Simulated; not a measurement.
The numbers below are computed, except where a source is named.
Question: Code: a radial shooting solver on a logarithmic mesh with Libxc functionals. Model: scalar-relativistic Kohn-Sham, LB94 model potential, spin-unpolarised, spherical densities, finite nucleus; Fermi nuclear charge, rms radius of each element as measured or else 0.836 A^(1/3) + 0.57 fm. Response by self-consistent Sternheimer equations with the Hartree and adiabatic LDA kernel, the relativistic mass of each level held fixed and spin-orbit coupling left out. For heavy and open-shell atoms this level of theory can miss by tens of per cent. Rank Es+, Kr+, P+, Ir, Kr2+, La+, Bi, Ti3+ (NIST ground configurations) by static dipole polarisability, largest first.

Answer: Bi 46.12, Ir 37.41, La+ 35.10, Es+ 35.09, P+ 14.25, Kr+ 10.65, Kr2+ 7.327, Ti3+ 2.263 bohr^3.

Run times: 8 timed runs behind this needed 0.27 to 4.3 s of wall time each (median 0.61 s), on one thread (processor not recorded).
